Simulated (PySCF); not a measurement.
# A series of derivatives of C=Cc1ccccc1

Parent skeleton `[CH2:1]=[CH:2][c:3]1[cH:4][cH:5][cH:6][cH:7][cH:8]1`; one hydrogen on atom 4 is replaced by X. Hydrogens on one atom are averaged.

PySCF 2.14.0 with density-fitted response routines calculation with NMR shieldings at PBE0/pcSseg-1/GIAO and coordinates at the GFN2-xTB level; isolated molecule, no relativistic terms, equivalent nuclei averaged, one computed conformer.

δ = σ(ref) − σ, references computed at the same level: TMS for 13C and 1H.

Parent (X = H): C1 118.3, C2 145.0, C3 141.6, C4 131.9, C5 134.1, C6 133.8, C7 134.1, C8 131.9, H(C1) 5.96 ppm. Effects are Δδ = δ(X) − δ(H), positive for deshielding.

(1) Order these by the shift of C3, most shielded first.
A. X = NHCH3
B. X = allyl
C. X = NH2
D. X = OCHF2
E. X = OSiH3

(2) Order these by the shift of C7, most shielded first.
A. X = OH
B. X = OCHF2
C. X = NH2

(3) Order these by the shift of H(C1), most shielded first.
A. X = OCHF2
B. X = NH2
C. X = OSiH3

Answers

(1) C (-14.7 ppm), A (-13.0 ppm), E (-8.5 ppm), D (-4.9 ppm), B (+3.1 ppm).

(2) C (-11.4 ppm), A (-8.7 ppm), B (-1.3 ppm).

(3) B (-0.23 ppm), C (-0.10 ppm), A (+0.07 ppm).

Cost: 7 timed runs behind this (PBE0/pcSseg-1 NMR shielding; inputs of 16 to 23 atoms) took 24 s to 3.6 min of wall time each (median 47 s), on one thread of various AMD EPYC, Arm Neoverse and Intel Xeon processors (where recorded). Some hosts were shared with other jobs, which can slow a run.
